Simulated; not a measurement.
Reactions of CH6BBrSi, SMILES `C[SiH2]BBr`.

Computed with an electronic-structure code on PBE0-D4/def2-TZVP structures; ΔE is electronic, products minus reactants. CCSD(T)/CBS adds triple-zeta CCSD(T) − MP2 to the extrapolated MP2 energy (def2 sets, frozen cores). This one scheme is used for every species. DFT in def2-TZVPP. For Br outer-core shells are correlated without core-valence functions, which leaves a few kJ/mol of doubt a bond. Scalar relativity is left out up to krypton. One conformer a species, not always the lowest.

```tsv
reaction	CCSD(T)/CBS(def2) (kJ/mol)
`C[SiH2]BBr` + `OCO` → `C[SiH2]OCO` + `BBr`	-105
`C[SiH2]BBr` + H₂ → `BBr` + `C[SiH3]`	?
`C[SiH2]BBr` + `BOC(C)=O` → `C[SiH2]OC(C)=O` + `BBBr`	12
`C[SiH2]BBr` + BH₃ → `BBBr` + `C[SiH3]`	-14
`C[SiH2]BBr` + `B[SiH2]CF` → `B[SiH2]B[SiH2]C` + `FCBr`	128
`C[SiH2]BBr` + H–F → `FBBr` + `C[SiH3]`	-152
`C[SiH2]BBr` + `CO[SiH](O)O` → `C[SiH2][SiH](O)O` + `COBBr`	?
`C[SiH2]BBr` + `ClCCl` → `B[SiH2]C` + `ClC(Cl)Br`	?
`C[SiH2]BBr` + `[AlH2][NH][SiH2]O[SiH3]` → `C[SiH2]B[NH][AlH2]` + `[SiH3]O[SiH2]Br`	-53
`C[SiH2]BBr` + `BCl` → `BBBr` + `C[SiH2]Cl`	-14
```

Problem. Fill in the missing values. (Estimate.)

Solution. The calculation gave: `C[SiH2]BBr` + H₂ → `BBr` + `C[SiH3]`: -33.4 kJ/mol; `C[SiH2]BBr` + `CO[SiH](O)O` → `C[SiH2][SiH](O)O` + `COBBr`: -22.1 kJ/mol; `C[SiH2]BBr` + `ClCCl` → `B[SiH2]C` + `ClC(Cl)Br`: +177.0 kJ/mol.

Largest T1 diagnostic: 0.015, for `BOC(C)=O`.

Wall-clock times of runs on species here: PBE0-D4/def2-TZVP vibrational analysis (19 runs), 0.15 s to 2.6 min each. They ran on 2 to 4 threads of various AMD EPYC and Arm Neoverse processors (where recorded), plus one NVIDIA H100 GPU for one of the runs. Some shared hosts and GPUs; development build.
